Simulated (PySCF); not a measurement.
Gas-phase reaction: 4 InCH₃ ⇌ 4 InH + C₄H₈ (1-butene)

Computed with PySCF and rigid-rotor harmonic-oscillator thermochemistry at 1 bar. S°(298 K) at PBE0/def2-TZVP differs from the NASA 1993 table for C₄H₈ (1-butene) (-15 J/mol/K); whether the harmonic model or the table's entry is off was not settled. † marks an energy on the PBE0/def2-TZVP geometry and frequencies; other levels use their own. MP2 and CCSD(T) freeze the core. All species are closed-shell singlets. B3LYP is the form with VWN-RPA correlation. In: scalar-relativistic def2 core potential, no spin-orbit coupling. InCH₃, InH: computed as isolated molecules; such fragments, hydroxides, amides, oligomers or adducts are transient or little studied in the gas. MP2 isn't extrapolated to the basis-set limit; its ΔH°(298 K) is 162.6 kJ in def2-SVP and 222.6 kJ in def2-TZVPP. CCSD(T) isn't extrapolated to the basis-set limit. The harmonic model lacks anharmonicity and excited electronic states, which grow with temperature; levels with a mode under 35 cm⁻¹ are left out. Internal rotation in C₄H₈ (1-butene) is treated as a harmonic vibration of one conformer, which makes the entropy rough.

| level | ΔE electronic, kJ | ΔH°(298 K), kJ | ΔS°(298 K), J/K | ΔG°(1000 K), kJ |
|---|---|---|---|---|
| B3LYP/def2-TZVP† | 187 | 161 | 86 | 75 |
| CCSD(T)/def2-SVP† | 157 | 131 | 86 | 45 |
| M06-2X/def2-TZVP† | 219 | 193 | 86 | 107 |
| MP2/def2-TZVPP† | 249 | 223 | 86 | 137 |
| PBE/def2-TZVP† | 210 | 183 | 86 | 98 |
| PBE0/def2-TZVP | 207 | 181 | 86 | 95 |
| LDA/def2-TZVP† | 222 | 195 | 86 | 110 |
| ωB97M-V/def2-TZVP† | 197 | 171 | 86 | 85 |
| ωB97X-V/def2-TZVP† | 197 | 170 | 86 | 85 |
ΔH° is lowest at CCSD(T)/def2-SVP† and highest at MP2/def2-TZVPP†. No reference value is set beside these.
